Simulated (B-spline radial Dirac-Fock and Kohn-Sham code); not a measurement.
## Total and shell-resolved photoionisation of Es³⁺

System: einsteinium as Es³⁺ in the configuration [Rn] 5f9 6d1 (not the ground configuration).

Calculated with a B-spline atomic structure program, using the independent-particle Dirac-Slater model, thresholds from Dirac-Fock.

Computed thresholds (eV): K 138436.0, L1 26836.3, L2 25908.3, L3 20426.9, M1 7033.4, M2 6611.5, M3 5314.2, M4 4663.8, M5 4415.5, N1 1933.4, N2 1738.2, N3 1384.7, N4 1077.9, N5 1014.7, N6 608.9, N7 592.0, O1 483.2, O2 401.5, O3 312.0, O4 189.9, O5 176.4, O6 44.83, O7 42.81, P1 100.6, P2 73.32, P3 57.13, P4 29.49, P5 28.66.

| photon energy (eV) | total (b) | K (%) | L (%) | M (%) | N (%) | O (%) | P (%) |
| --- | --- | --- | --- | --- | --- | --- | --- |
| 33.7 | 1.973e+06 | – | – | – | – | – | 100.0 |
| 54.3 | 1.179e+07 | – | – | – | – | 95.7 | 4.3 |
| 150 | 3.932e+06 | – | – | – | – | 89.7 | 10.3 |
| 300 | 553000 | – | – | – | – | 80.1 | 19.9 |
| 600 | 875900 | – | – | – | 10.7 | 84.4 | 4.9 |
| 800 | 4.091e+06 | – | – | – | 85.5 | 13.7 | 0.7 |
| 903 | 3.434e+06 | – | – | – | 85.1 | 14.1 | 0.7 |
| 905 | 3.422e+06 | – | – | – | 85.1 | 14.1 | 0.7 |
| 1253.6 | 2.337e+06 | – | – | – | 86.3 | 13.0 | 0.7 |
| 4000 | 214000 | – | – | – | 83.1 | 15.7 | 1.2 |
| 6760 | 230200 | – | – | 73.4 | 21.6 | 4.6 | 0.4 |
| 7840 | 166600 | – | – | 74.4 | 20.7 | 4.5 | 0.4 |
| 12000 | 57380 | – | – | 74.3 | 20.4 | 4.7 | 0.5 |
| 20600 | 33180 | – | 56.6 | 32.2 | 8.8 | 2.2 | 0.3 |
| 54000 | 4517 | – | 74.5 | 18.8 | 5.2 | 1.3 | 0.2 |
